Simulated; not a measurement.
The numbers below are computed, except where a source is named.
U2+, 90 electrons, occupied as [Rn] 5f4. Code: a radial shooting solver on a logarithmic mesh with Libxc functionals. Model: Dirac Kohn-Sham, PBE, spin-unpolarised, spherical densities, finite nucleus; open shells are shared between the two j in proportion to 2j + 1; Fermi nuclear charge, rms radius 5.8571 fm.

Spin-orbit splittings of the eigenvalues, e(l+1/2) - e(l-1/2), with zeta = 2 splitting/(2l+1) and mean radii in bohr:

shell  occ.  splitting (eV)  zeta (eV)  <r> j=l-1/2  <r> j=l+1/2
2p        6            3827       2551      0.04577      0.05599
3p        6           881.6      587.8       0.1382       0.1566
3d       10           179.0      71.58       0.1351       0.1405
4p        6           229.8      153.2       0.3183       0.3548
4d       10           42.28      16.91       0.3516       0.3626
4f       14           11.01      3.147       0.3521       0.3575
5p        6           54.22      36.14       0.6954       0.7748
5d       10           8.008      3.203       0.8705       0.8991
5f        4          0.7726     0.2208        1.521        1.574
6p        6           8.530      5.687        1.670        1.908

The run behind this needed 0.17 s on one thread (processor not recorded).
